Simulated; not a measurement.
Family: H-ended zinc-blende GaN [110] rods of face-fused cages. Gas-phase values, no solvent. Each species was relaxed from one start; no search for lower structures was made at this level.

The numbers are results of an electronic-structure code with PBE-D3(BJ)/def2-SVP, not measurements. All candidates: neutral, multiplicity 1.

```
Quantity                                  Result
--------------------------------------  --------
dipole moment                            12.31 D
vertical ionisation energy (Delta-SCF)   7.58 eV
HOMO                                    -5.49 eV
```

Which member has these values?
A) Ga7N7H20 rod of 2 cages
B) Ga23N23H52 rod of 10 cages
C) Ga11N11H28 rod of 4 cages
D) Ga19N19H44 rod of 8 cages

A, Ga7N7H20 rod of 2 cages. The others give Ga23N23H52 rod of 10 cages: 60.18 D, 5.93 eV, -4.09 eV; Ga11N11H28 rod of 4 cages: 23.23 D, 6.94 eV, -4.97 eV; Ga19N19H44 rod of 8 cages: 47.10 D, 6.19 eV, -4.32 eV
